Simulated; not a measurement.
Gas-phase electronic energies from the program, PBE0-D4/def2-TZVP geometries. CCSD(T)/CBS is the MP2 limit (def2-TZVPP, def2-QZVPP) plus CCSD(T) − MP2 in def2-TZVPP, frozen cores. For Se outer-core shells are correlated without core-valence functions, which leaves a few kJ/mol of doubt a bond. Scalar relativity is left out up to krypton. Each species was taken in one conformer, which may not be the lowest.

`CC(=S)[SeH]` + `C1=NCO1` → `[SeH]C1=NCO1` + `CC=S`  (formal exchange of groups at the Se–C bond)

`CC(=S)[SeH]`:

Cartesian coordinates in Å:
```
C 0.534 0.670 0.030
C -0.747 -0.026 -0.291
S -2.025 0.675 -0.993
Se -0.850 -1.859 0.169
H 0.737 0.616 1.104
H 1.369 0.186 -0.484
H 0.478 1.714 -0.275
H 0.504 -1.977 0.740
```

`C1=NCO1`:

Cartesian coordinates in Å:
```
C 0.437 0.938 -0.061
N 0.080 0.345 1.013
C -0.339 -0.718 0.104
O 0.114 0.069 -1.048
H 0.897 1.902 -0.257
H -1.415 -0.889 0.060
H 0.228 -1.646 0.189
```

`[SeH]C1=NCO1`:

Cartesian coordinates in Å:
```
Se -2.326 -0.792 0.018
C -0.523 -0.281 0.190
N 0.343 -0.500 1.109
C 1.223 0.276 0.243
O 0.141 0.455 -0.736
H -2.444 -0.112 -1.278
H 2.049 -0.285 -0.196
H 1.537 1.239 0.649
```

`CC=S`:

```xyz
7

C     0.023   -0.574    0.352
C     0.029    0.668   -0.457
S    -1.020    1.882   -0.343
H     0.977   -0.674    0.883
H    -0.047   -1.446   -0.310
H    -0.799   -0.588    1.066
H     0.837    0.732   -1.191
```

| level | ΔE (kJ/mol) |
| --- | --- |
| HF/def2-TZVPP | 6.9 |
| HF/def2-QZVPP | 7.0 |

Q: What does CCSD(T)/CBS give? (An estimate is asked.)

A: the program gave: +19.5 kJ/mol. The listed levels differ from it by -12.6, -12.5 kJ/mol.

Largest T1 diagnostic among the species: 0.016.

The D4 term adds +3.7 kJ/mol with B3LYP and +1.8 kJ/mol with PBE0; it sums over pairs of atoms, weighted by their polarisabilities, and B3LYP, whose exchange is more repulsive, gets the larger term. From PBE to PBE0 (25 % exact exchange), in def2-TZVPP and without D4, ΔE moves by −3.5 kJ/mol. In def2-TZVPP, CCSD(T) changes the Hartree–Fock value by +9.9 kJ/mol (the triples alone add +2.6 kJ/mol) and MP2 changes it by +14.4 kJ/mol.

B3LYP here is the variant with VWN-RPA as its local correlation; programs differ in this.

CCSD(T)/CBS has its own doubt, a few kJ/mol and more with outer-core shells, so smaller differences from it don't rank the levels.

Wall times of runs on species here (7 to 8 atoms): PBE0-D4/def2-TZVPP single point (4 runs), 1 to 2.7 s each; MP2/def2-QZVPP single point (4 runs), 7 to 18 s each; PBE0-D4/def2-TZVP relaxation (4 runs), 6 to 24 s each; CCSD(T)/def2-TZVPP single point (4 runs), 10 s to 2.2 min each; PBE0-D4/def2-TZVP vibrational analysis (2 runs), 28 to 62 s each. They ran on 2 to 4 threads of Arm Neoverse V1 or Arm Neoverse V2. The hosts were shared, so the times are rough. The program was a development build.
